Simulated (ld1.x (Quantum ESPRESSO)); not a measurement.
**Building the TM potential for ytterbium (PBE, scalar-relativistic).**

The input file (ld1.x (Quantum ESPRESSO) 7.5):

```
&input
   title='Yb', zed=70., rel=1, dft='PBE', iswitch=3,
   config='[Xe] 4f14 5d0 6s1.5 6p0',
   nld=4, rlderiv=3.00, eminld=-4.0, emaxld=5.0, deld=0.02
 /
 &inputp
   pseudotype=2, tm=.true., lloc=0,
   nlcc=.true., new_core_ps=.true.,
   file_pseudopw='Yb.UPF', file_wfcaegen='ae.wfc', file_wfcncgen='nc.wfc', file_beta='beta', file_chi='chi'
 /
4
5P  2  1   6.00   0.00  1.70  1.70  0.0
5D  3  2   0.00   0.00  2.55  2.55  0.0
4F  4  3  14.00   0.00  0.75  0.75  0.0
6S  1  0   1.50   0.00  2.75  2.75  0.0
 &test
   configts(1)='4f14 5p6 5d0 6s1.5 6p0'
 /
```

Command:

```bash
ld1.x < Yb.in > Yb.out
```

Output (shortened: banner, matrices, multipoles, cross overlaps and the repeated all-electron block are left out):

```
Program LD1 v.7.5
     --------------------------- All-electron run ----------------------------

     Yb
     scalar relativistic calculation

     atomic number is 70.00
     dft =PBE   lsd =0 sic =0 latt =0  beta=0.20 tr2=1.0E-14
     Exchange-correlation= PBE
                           (   1   4   3   4   0   0   0)
     mesh =1269 r(mesh) =  99.63413 a.u. xmin = -7.00 dx = 0.01250
     1 Ry =  13.60569312 eV, c = 137.03599908

     n l     nl                  e(Ry)          e(Ha)          e(eV)
     1 0     1S 1( 2.00)     -4501.7205     -2250.8603    -61249.0282
     2 0     2S 1( 2.00)      -762.8906      -381.4453    -10379.6560
     2 1     2P 1( 6.00)      -672.3241      -336.1621     -9147.4356
     3 0     3S 1( 2.00)      -172.1352       -86.0676     -2342.0187
     3 1     3P 1( 6.00)      -144.8395       -72.4198     -1970.6423
     4 0     4S 1( 2.00)       -34.0525       -17.0262      -463.3074
     4 1     4P 1( 6.00)       -25.0954       -12.5477      -341.4406
     3 2     3D 1(10.00)      -111.6332       -55.8166     -1518.8472
     5 0     5S 1( 2.00)        -4.2747        -2.1374       -58.1608
     5 1     5P 1( 6.00)        -2.2532        -1.1266       -30.6563
     4 2     4D 1(10.00)       -13.3124        -6.6562      -181.1250
     4 3     4F 1(14.00)        -0.4567        -0.2283        -6.2137
     5 2     5D 1( 0.00)        -0.2492        -0.1246        -3.3911
     6 0     6S 1( 1.50)        -0.4780        -0.2390        -6.5038
     6 1     6P 1( 0.00)        -0.2363        -0.1181        -3.2146

     final scf error:  7.8E-15 reached in  44 iterations

     Etot =  -28119.427341 Ry,  -14059.713670 Ha, -382584.299193 eV

     Ekin =   30648.071115 Ry,   15324.035558 Ha,  416988.250406 eV
     Encl =  -69207.999320 Ry,  -34603.999660 Ha, -941622.800400 eV
     Eh   =   11025.918303 Ry,    5512.959152 Ha,  150015.260836 eV
     Exc  =    -585.417440 Ry,    -292.708720 Ha,   -7965.010036 eV

     normalization and overlap integrals

     s(1S/1S) =  1.000000  <r> =   0.0197  <r2> =    0.0005  r(max) =   0.0123
     s(2S/2S) =  1.000000  <r> =   0.0833  <r2> =    0.0082  r(max) =   0.0708
     s(2P/2P) =  1.000000  <r> =   0.0741  <r2> =    0.0067  r(max) =   0.0572
     s(3S/3S) =  1.000000  <r> =   0.2167  <r2> =    0.0537  r(max) =   0.1997
     s(3P/3P) =  1.000000  <r> =   0.2162  <r2> =    0.0542  r(max) =   0.1972
     s(4S/4S) =  1.000000  <r> =   0.4879  <r2> =    0.2688  r(max) =   0.4557
     s(4P/4P) =  1.000000  <r> =   0.5182  <r2> =    0.3057  r(max) =   0.4790
     s(3D/3D) =  1.000000  <r> =   0.1961  <r2> =    0.0451  r(max) =   0.1595
     s(5S/5S) =  1.000000  <r> =   1.2082  <r2> =    1.6466  r(max) =   1.0661
     s(5P/5P) =  1.000000  <r> =   1.4495  <r2> =    2.4013  r(max) =   1.2386
     s(4D/4D) =  1.000000  <r> =   0.5601  <r2> =    0.3644  r(max) =   0.4912
     s(4F/4F) =  1.000000  <r> =   0.7888  <r2> =    0.8737  r(max) =   0.4851
     s(5D/5D) =  1.000000  <r> =   3.1511  <r2> =   12.5242  r(max) =   2.0168
     s(6S/6S) =  1.000000  <r> =   3.7167  <r2> =   15.6759  r(max) =   3.1629
     s(6P/6P) =  1.000000  <r> =   5.1170  <r2> =   29.8246  r(max) =   4.3232

     ------------------------ End of All-electron run ------------------------

     --------------------- Generating NC pseudopotential ---------------------

      Generating local pot.: lloc=0, matching radius rcloc =   2.7500

      Computing core charge for nlcc:

       r > 0.60 : true rho core
      Core charge pseudized with two Bessel functions
      Integrated core pseudo-charge :  28.64

      Wfc   5P  rcut= 1.693  Using Troullier-Martins method

      Wfc   5D  rcut= 2.526  Using Troullier-Martins method

      Wfc   4F  rcut= 0.742  Using Troullier-Martins method

     ------------------- End of pseudopotential generation -------------------

     Computing logarithmic derivative in   2.99000
     Computing logarithmic derivative in   2.99000
     Computing the partial wave expansion
       no projector for channel:   0
     R is outside the sphere for l=    1 j= 0.00
     R is outside the sphere for l=    2 j= 0.00
     R is outside the sphere for l=    3 j= 0.00

     ---------------------- Testing the pseudopotential ----------------------

     Yb
     scalar relativistic calculation

     atomic number is 70.00   valence charge is 22.00
     dft =PBE   lsd =0 sic =0 latt =0  beta=0.20 tr2=1.0E-14
     mesh =1269 r(mesh) =  99.63413 xmin = -7.00 dx = 0.01250

     n l     nl             e AE (Ry)        e PS (Ry)    De AE-PS (Ry)
     4 3     4F   1(14.00)       -0.45670       -0.45626       -0.00044
     2 1     5P   1( 6.00)       -2.25320       -2.25321        0.00001
     3 2     5D   1( 0.00)       -0.24924       -0.24924       -0.00000
     1 0     6S   1( 1.50)       -0.47802       -0.47802        0.00000
     3 1     6P   1( 0.00)       -0.23627       -0.21274       -0.02353  !

     eps = 4.8E-15  iter = 35

     Etot =  -28119.427341 Ry,  -14059.713670 Ha, -382584.299193 eV
     Etotps =  -531.557584 Ry,    -265.778792 Ha,   -7232.209369 eV

     Ekin =     676.377563 Ry,     338.188782 Ha,    9202.585564 eV
     Encl =    -713.234638 Ry,    -356.617319 Ha,   -9704.051603 eV
     Ehrt =     400.276934 Ry,     200.138467 Ha,    5446.045133 eV
     Ecxc =    -181.017597 Ry,     -90.508799 Ha,   -2462.869877 eV
     (Ecc =    -116.346277 Ry,     -58.173138 Ha,   -1582.971738 eV)
     Epseu=    -713.959847 Ry,    -356.979924 Ha,   -9713.918585 eV

     ---------------------- End of pseudopotential test ----------------------
```

Generation and configuration tests took about 3.8 s on one core of a shared server CPU.

Transferability test of the new file with ld1.x, input:

```
&input
   title='Yb', zed=70., rel=1, dft='PBE', iswitch=2,
   config='[Xe] 4f14 5d0 6s1.5 6p0'
 /
 &test
   file_pseudo='Yb.UPF', nconf=8,
   configts(1)='4f14 5p6 5d0 6s1.5 6p0',
   configts(2)='4f14 5p6 5d0 6s2 6p0',
   configts(3)='4f14 5p6 5d0 6s1 6p0',
   configts(4)='4f14 5p6 5d0 6s0 6p0',
   configts(5)='4f14 5p6 5d0.5 6s1.5 6p0',
   configts(6)='4f13 5p6 5d0 6s0 6p0',
   configts(7)='4f14 5p6 5d0 6s1 6p1',
   configts(8)='4f14 5p5 5d0 6s2 6p0'
 /
```

```bash
ld1.x < Yb.test.in > Yb.test.out
```

Pseudopotential blocks of its output, shortened (energy terms left out; the distinct warnings before each block abridged to one line each):

```
     BEWARE! Errors in PS-KS equations
     ---------------------- Testing the pseudopotential ----------------------

     n l     nl             e AE (Ry)        e PS (Ry)    De AE-PS (Ry)
     4 3     4F   1(14.00)       -0.45670       -0.45626       -0.00044
     2 1     5P   1( 6.00)       -2.25320       -2.25321        0.00001
     3 2     5D   1( 0.00)       -0.24924       -0.24924       -0.00000
     1 0     6S   1( 1.50)       -0.47802       -0.47802        0.00000
     3 1     6P   1( 0.00)       -0.23627       -0.21274       -0.02353  !

     eps = 7.4E-15  iter = 13

     Etot =  -28119.427341 Ry,  -14059.713670 Ha, -382584.299194 eV
     Etotps =  -531.557584 Ry,    -265.778792 Ha,   -7232.209361 eV

     ---------------------- End of pseudopotential test ----------------------

          BEWARE! Errors in PS-KS equations
     ---------------------- Testing the pseudopotential ----------------------

     n l     nl             e AE (Ry)        e PS (Ry)    De AE-PS (Ry)
     4 3     4F   1(14.00)       -0.22136       -0.22497        0.00361
     2 1     5P   1( 6.00)       -2.01541       -2.01690        0.00149
     3 2     5D   1( 0.00)       -0.04894       -0.04917        0.00023
     1 0     6S   1( 2.00)       -0.28800       -0.28806        0.00007
     3 1     6P   1( 0.00)       -0.08127       -0.06620       -0.01507  !

     eps = 7.8E-15  iter = 23

     Etot =  -28119.618122 Ry,  -14059.809061 Ha, -382586.894904 eV
     Etotps =  -531.748473 Ry,    -265.874236 Ha,   -7234.806536 eV
     dEtot_ae =      -0.190781 Ry
     dEtot_ps =      -0.190889 Ry,   Delta E=       0.000108 Ry

     ---------------------- End of pseudopotential test ----------------------

          BEWARE! Errors in PS-KS equations
     Warning: n=4, l=3 expected 0 nodes, found 1
     ---------------------- Testing the pseudopotential ----------------------

     n l     nl             e AE (Ry)        e PS (Ry)    De AE-PS (Ry)
     4 3     4F   1(14.00)       -0.71593       -0.71065       -0.00528  !
     2 1     5P   1( 6.00)       -2.51482       -2.51325       -0.00156
     3 2     5D   1( 0.00)       -0.47471       -0.47440       -0.00031
     1 0     6S   1( 1.00)       -0.68165       -0.68179        0.00014
     3 1     6P   1( 0.00)       -0.40642       -0.37361       -0.03281  !

     eps = 8.9E-15  iter = 36

     Etot =  -28119.138079 Ry,  -14059.569039 Ha, -382580.363581 eV
     Etotps =  -531.268172 Ry,    -265.634086 Ha,   -7228.271709 eV
     dEtot_ae =       0.289262 Ry
     dEtot_ps =       0.289412 Ry,   Delta E=      -0.000150 Ry

     ---------------------- End of pseudopotential test ----------------------

          ---------------------- Testing the pseudopotential ----------------------

     n l     nl             e AE (Ry)        e PS (Ry)    De AE-PS (Ry)
     4 3     4F   1(14.00)       -1.29606       -1.28076       -0.01530  !
     2 1     5P   1( 6.00)       -3.09810       -3.09487       -0.00324
     3 2     5D   1( 0.00)       -0.98342       -0.98348        0.00007
     1 0     6S   1( 0.00)       -1.12126       -1.12387        0.00261
     3 1     6P   1( 0.00)       -0.76823       -0.70879       -0.05944  !

     eps = 1.6E-15  iter = 25

     Etot =  -28118.238053 Ry,  -14059.119027 Ha, -382568.118113 eV
     Etotps =  -530.366838 Ry,    -265.183419 Ha,   -7216.008442 eV
     dEtot_ae =       1.189287 Ry
     dEtot_ps =       1.190746 Ry,   Delta E=      -0.001458 Ry

     ---------------------- End of pseudopotential test ----------------------

          BEWARE! Errors in PS-KS equations
     ---------------------- Testing the pseudopotential ----------------------

     n l     nl             e AE (Ry)        e PS (Ry)    De AE-PS (Ry)
     4 3     4F   1(14.00)       -0.21011       -0.20983       -0.00028
     2 1     5P   1( 6.00)       -2.00351       -2.00216       -0.00135
     3 2     5D   1( 0.50)       -0.04912       -0.04899       -0.00013
     1 0     6S   1( 1.50)       -0.28889       -0.28915        0.00026
     3 1     6P   1( 0.00)       -0.08650       -0.07255       -0.01394  !

     eps = 8.8E-16  iter = 34

     Etot =  -28119.498494 Ry,  -14059.749247 Ha, -382585.267282 eV
     Etotps =  -531.628677 Ry,    -265.814339 Ha,   -7233.176636 eV
     dEtot_ae =      -0.071153 Ry
     dEtot_ps =      -0.071093 Ry,   Delta E=      -0.000060 Ry

     ---------------------- End of pseudopotential test ----------------------

          BEWARE! Errors in PS-KS equations
     ---------------------- Testing the pseudopotential ----------------------

     n l     nl             e AE (Ry)        e PS (Ry)    De AE-PS (Ry)
     4 3     4F   1(13.00)       -2.64555       -2.86962        0.22407  !
     2 1     5P   1( 6.00)       -4.19685       -4.25027        0.05342  !
     3 2     5D   1( 0.00)       -1.84198       -1.84992        0.00794  !
     1 0     6S   1( 0.00)       -1.78208       -1.78407        0.00199
     3 1     6P   1( 0.00)       -1.32428       -1.20105       -0.12323  !

     eps = 6.2E-15  iter = 20

     Etot =  -28116.284060 Ry,  -14058.142030 Ha, -382541.532677 eV
     Etotps =  -528.318275 Ry,    -264.159138 Ha,   -7188.136326 eV
     dEtot_ae =       3.143281 Ry
     dEtot_ps =       3.239308 Ry,   Delta E=      -0.096027 Ry

     ---------------------- End of pseudopotential test ----------------------

          ---------------------- Testing the pseudopotential ----------------------

     n l     nl             e AE (Ry)        e PS (Ry)    De AE-PS (Ry)
     4 3     4F   1(14.00)       -0.33766       -0.36001        0.02235  !
     2 1     5P   1( 6.00)       -2.13514       -2.16107        0.02593  !
     3 2     5D   1( 0.00)       -0.12793       -0.14659        0.01866  !
     1 0     6S   1( 1.00)       -0.35422       -0.36934        0.01512  !
     3 1     6P   1( 1.00)       -0.13168       -0.12346       -0.00822  !

     eps = 7.1E-16  iter = 58

     Etot =  -28119.403492 Ry,  -14059.701746 Ha, -382583.974716 eV
     Etotps =  -531.514579 Ry,    -265.757289 Ha,   -7231.624252 eV
     dEtot_ae =       0.023849 Ry
     dEtot_ps =       0.043005 Ry,   Delta E=      -0.019156 Ry

     ---------------------- End of pseudopotential test ----------------------

          BEWARE! Errors in PS-KS equations
     ---------------------- Testing the pseudopotential ----------------------

     n l     nl             e AE (Ry)        e PS (Ry)    De AE-PS (Ry)
     4 3     4F   1(14.00)       -1.10485       -1.14613        0.04129  !
     2 1     5P   1( 5.00)       -2.86278       -2.88588        0.02309  !
     3 2     5D   1( 0.00)       -0.67359       -0.67772        0.00413
     1 0     6S   1( 2.00)       -0.80129       -0.79750       -0.00378
     3 1     6P   1( 0.00)       -0.47919       -0.42808       -0.05112  !

     eps = 5.7E-15  iter = 22

     Etot =  -28117.193437 Ry,  -14058.596719 Ha, -382553.905384 eV
     Etotps =  -529.308156 Ry,    -264.654078 Ha,   -7201.604338 eV
     dEtot_ae =       2.233904 Ry
     dEtot_ps =       2.249428 Ry,   Delta E=      -0.015524 Ry

     ---------------------- End of pseudopotential test ----------------------
```
